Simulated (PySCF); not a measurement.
A species of formula C3H6F2Ge has this rotational fingerprint, computed with PySCF 2.14.0, PBE0-D3(BJ)/def2-SVP geometry optimisation, gas phase:

```
Rotational constants : A = 3286, B = 1486, C = 1262 MHz
Dipole components    : |μa| = 0.32 D, |μb| = 2.12 D, |μc| = 0.35 D
Inertial defect      : -93.26 u·Å²
κ                    : -0.78
```

**Question.** Which candidate fits, each taken in the one conformer that was computed?
A. `[CH2:1]=[C:2]([CH2:3][F:4])[GeH2:5][F:6]` with C1–C2–C3–F4 -142°, C1–C2–Ge5–F6 -123°
B. `[CH2:1]=[C:2]([GeH3:3])[CH:4]([F:5])[F:6]` with C1–C2–C4–F5 -131°
C. `[F:1][C@@H:2]1[CH2:3][GeH2:4][C@H:5]1[F:6]` with F1–C2–C3–Ge4 -88°, C2–C3–Ge4–C5 -19°, C3–Ge4–C5–F6 -92°, F1–C2–C5–Ge4 90°

**Answer.** B. It is C=[C]([GeH3])C(F)F, an asymmetric top, point group C1. The candidates at the same level (rigid rotor, commonest isotopes):

| SMILES | A (MHz) | B (MHz) | C (MHz) | μa (D) | μb (D) | μc (D) | Δ (u·Å²) | point group | rotor |
| --- | --- | --- | --- | --- | --- | --- | --- | --- | --- |
| C=[C](CF)[GeH2][F] | 3045 | 1791 | 1359 | 1.42 | 2.65 | 0.31 | -76.33 | C1 | asymmetric top |
| C=[C]([GeH3])C(F)F | 3286 | 1486 | 1262 | 0.32 | 2.12 | 0.35 | -93.26 | C1 | asymmetric top |
| F[C@@H]1[CH2][GeH2][C@H]1F | 2917 | 2183 | 1572 | 0.61 | 0.35 | 0.55 | -83.16 | C1 | asymmetric top |

`C=[C](CF)[GeH2][F]` has B 21 % too high; `F[C@@H]1[CH2][GeH2][C@H]1F` has B 47 % too high. No structure here is proved a minimum.

Time and hardware: 3 timed runs behind this (PBE0-D3(BJ)/def2-SVP geometry optimisation; inputs of 12 atoms) needed 65 to 94 s of wall time each, on one thread of various Arm Neoverse processors. The hosts were shared with other jobs.
